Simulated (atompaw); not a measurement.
## Pseudopotential generation for iodine (I): PAW (atompaw), PBEsol, scalar-relativistic.

Input for atompaw 4.2.0.5:

```
I 53
GGA-PBESOL scalarrelativistic loggrid 1500 logderivrange -4 5 226
5 5 4 0 0 0
5 1 4
0 0 0
c
c
c
c
v
c
c
c
v
c
c
1
1.90 1.70 1.65 1.65
y
-1.55
n
y
-0.8
n
custom polynom2 7 10 vanderbiltortho sinc
2 0 troulliermartins
1.90
1.60
1.90
1.90
PWSCFOUT
UPFDX 0.0125d0 UPFXMIN -7.d0 UPFZMESH 53.d0
END
```

Command:

```bash
atompaw < I.input > I.log
```

Resulting log (summary file):

```
[... start of the log left out ...]
   5  1      4.0000000E+00 -1.1302087E+00

 Total energy
   Total                    :   -14226.03297712089261
   Valence                  :     -371.99469614478727

 PAW parameters:
       lmax =            1
         rc =    1.9033862894936897
        irc =         1072
   rc_shape =    1.7139705336111337
    rc_vloc =    1.6551170906778561
    rc_core =    1.6551170906778561
   Vloc: Norm-conserving Troullier-Martins with l= 2;e=   0.0000E+00
   Projector type: improved polynomial pseudization + Vanderbilt ortho.
   Sinc^2 compensation charge shape zeroed at   1.7140E+00

 Number of basis functions     4
 No.   n  nodes  l      Energy         Cp coeff         Occ
  1    5    4    0   -0.1933567E+01  0.2101207E+01  0.2000000E+01
  2  999    5    0   -0.1550000E+01  0.9026374E+00  0.0000000E+00
  3    5    3    1   -0.1130209E+01  0.9117516E+04  0.4000000E+01
  4  999    4    1   -0.8000000E+00  0.4310583E+04  0.0000000E+00

 Eigenvalues of overlap operator (in the basis of projectors):
    1       -9.62018982E+01
    2       -2.89840456E+01
    3        3.85952293E+00
    4        3.10618875E+07

The overlap operator has at least one negative eigenvalue!
It might be not positive definite...
Program is stopping.
This probably means that your projectors are too similar
or that your PAW basis is incomplete.
Advice: try to change your input parameters (f.i. : reference energies).
```

The run stopped because the overlap operator built from these waves and projectors is not positive definite.

The run took about 1.8 s on one core of a shared server CPU.
